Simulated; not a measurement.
Reactions of F5HSi2, SMILES `F[SiH](F)[Si](F)(F)F`.

Calculated with an electronic-structure code (gas phase, PBE0-D4/def2-TZVP geometries, no zero-point term in ΔE). CCSD(T)/CBS is the MP2 limit (def2-TZVPP, def2-QZVPP) plus CCSD(T) − MP2 in def2-TZVPP, frozen cores. This one scheme is used for every species. Functionals use def2-TZVPP. For Ga, Se outer-core shells are correlated without core-valence functions, which leaves a few kJ/mol of doubt a bond. Scalar relativity is left out up to krypton. One conformer a species, not always the lowest.

```
                                                                         reaction  HF/CBS(def2) (kJ/mol)  B2PLYP (kJ/mol)  PBE-D4 (kJ/mol)  CCSD(T)/CBS(def2) (kJ/mol)
           `F[SiH](F)[Si](F)(F)F` + `[SiH3]S` → `F[SiH](F)S[SiH3]` + `F[SiH](F)F`                   -105             -102              -90                        -107
                               `F[SiH](F)[Si](F)(F)F` → `F[Si](F)(F)F` + `F[SiH]`                    156              171              192                         175
               `F[SiH](F)[Si](F)(F)F` + `C=C=N` → `C=C=N[SiH](F)F` + `F[SiH](F)F`                   -135             -116              -88                        -114
                       `F[SiH](F)[Si](F)(F)F` + CH₄ → `C[Si](F)(F)F` + `F[SiH2]F`                    -54              -44              -26                         -46
         `F[SiH](F)[Si](F)(F)F` + `O[SiH2]S` → `F[SiH](F)O[SiH2]S` + `F[SiH](F)F`                   -202             -173             -138                        -174
`F[SiH](F)[Si](F)(F)F` + `[OH][GaH][Cl]` → `[OH][GaH][Si](F)(F)F` + `F[SiH](F)Cl`                      1              -12              -14                         -15
                `F[SiH](F)[Si](F)(F)F` + `COCF` → `CO[Si](F)(F)F` + `FC[SiH](F)F`                   -176             -159             -130                        -163
                  `F[SiH](F)[Si](F)(F)F` + H₂Se → `F[Si](F)(F)[SeH]` + `F[SiH2]F`                    -90              -85              -71                         -88
                 `F[SiH](F)[Si](F)(F)F` + SiH₄ → `F[SiH](F)[SiH3]` + `F[SiH](F)F`                    -21              -20              -17                         -23
                       `F[SiH](F)[Si](F)(F)F` + H₂S → `F[Si](F)(F)S` + `F[SiH2]F`                    -93              -87              -72                         -88
```

Largest T1 diagnostic: 0.015, for `F[SiH]`.

Wall times of runs on species here (3 to 10 atoms): PBE-D4/def2-TZVPP single point (25 runs), 0.2 to 6.5 s each; PBE0-D4/def2-TZVPP single point (25 runs), 0.25 to 9 s each; CCSD(T)/def2-QZVPP single point (7 runs), 4.4 to 54 s each; MP2/def2-QZVPP single point (18 runs), 5.5 to 59 s each; CCSD(T)/def2-TZVPP single point (25 runs), 0.3 s to 6.8 min each; PBE0-D4/def2-TZVP vibrational analysis (23 runs), 1.7 s to 5.5 min each. They ran on 2 to 4 threads of various AMD EPYC, Arm Neoverse and Intel Xeon processors (where recorded). Some hosts were shared with other jobs. The program was a development build.
